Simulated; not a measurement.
Values are calculated unless marked as measured or tabulated.
Correlation energies from several functionals, in hartree. Species: B4+ 1s1; Rf3+ [Rn] 5f14 7s1; Zn [Ar] 3d10 4s2; Th4+ [Rn]. Code: a radial shooting solver on a logarithmic mesh with Libxc functionals. Model: non-relativistic Kohn-Sham, r2SCAN, spin-polarised, spherical densities, point nucleus; meta-GGA in the generalised Kohn-Sham scheme. Every spin shell is full or empty, so the densities are truly spherical. Functionals are evaluated on that one density, not self-consistently.

functional,B4+,Rf3+,Zn,Th4+
PW92,-0.040591,-11.073,-2.6541,-9.2446
PZ,-0.040797,-11.088,-2.6500,-9.2562
Wigner,0,-5.4867,-1.5849,-4.6800
PBE,-0.0062258,-6.6681,-1.4030,-5.4561
PBEsol,-0.0087340,-7.4164,-1.6093,-6.0982
P86,0.0040604,-7.4581,-1.5972,-6.1325
PW91,-0.0083474,-7.1336,-1.5231,-5.8555
AM05,-0.035437,-10.497,-2.4430,-8.7294
OP (B88),0,-5.5966,-1.3760,-4.6806
TPSS,0,-6.6631,-1.4074,-5.4537
revTPSS,0,-6.7071,-1.4316,-5.4956
B95,0,-8.3677,-1.6768,-6.8357
Tao-Mo,0,-6.5511,-1.3381,-5.3402

Time and hardware: 4 timed runs behind this took 0.1 to 0.59 s of wall time each, on one thread (processor not recorded).
